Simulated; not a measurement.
Reaction (ligand exchange at the In–Br bond): `C[O][In]([F])[Br]` + NH₃ → `C[O][In]([NH2])[F]` + HBr

Calculated with an electronic-structure code (gas phase, PBE0-D4/def2-TZVP geometries, no zero-point term in ΔE). CBS: MP2 limit from def2 TZ/QZ plus the TZ coupled-cluster correction, frozen cores. This one scheme is used for every species. Functionals use def2-TZVPP. Elements past krypton have def2 core potentials. For Br, In outer-core shells are correlated without core-valence functions, which leaves a few kJ/mol of doubt a bond. Scalar relativity is left out up to krypton. One conformer a species, not always the lowest.

**Question.** Is it downhill or uphill in electronic energy at CCSD(T)/CBS, and by how much? (An estimate is asked.)

**Answer.** The calculation gave: Uphill: ΔE = +116.5 kJ/mol.

**Question.** What do these levels give: PBE0, BHLYP, CCSD/def2-SVP, HF/def2-TZVPP, HF/def2-QZVPP, MP2/CBS(def2)? (Estimate.)

**Answer.** Computed: PBE0 121.3, BHLYP 125.7, CCSD/def2-SVP 119.2, HF/def2-TZVPP 138.3, HF/def2-QZVPP 138.3, MP2/CBS(def2) 117.4 kJ/mol.

Largest T1 diagnostic among the species: 0.016.

Leaving LDA and LC-ωPBE aside and taking each functional with its dispersion term where it has one, the values, not all of them listed here, spread over 14.6 kJ/mol, from BLYP-D4 to BHLYP-D4. LDA lies −8.4 kJ/mol from PBE without D4. In def2-TZVPP, CCSD(T) changes the Hartree–Fock value by −25.2 kJ/mol (the triples alone add −2.1 kJ/mol) and MP2 changes it by −24.3 kJ/mol.

Wall-clock times of runs on species here (2 to 10 atoms): BLYP-D4/def2-TZVPP single point (4 runs), 0.44 to 2.8 s each on 2 to 4 threads; PBE0-D4/def2-TZVP vibrational analysis (4 runs), 3.5 s to 2.6 min each on 2 to 4 threads, plus one NVIDIA H100 GPU for one of the runs. They ran on AMD EPYC 7R13 or Arm Neoverse V1. The hosts and some GPUs were shared, so the times are rough. The program was a development build.
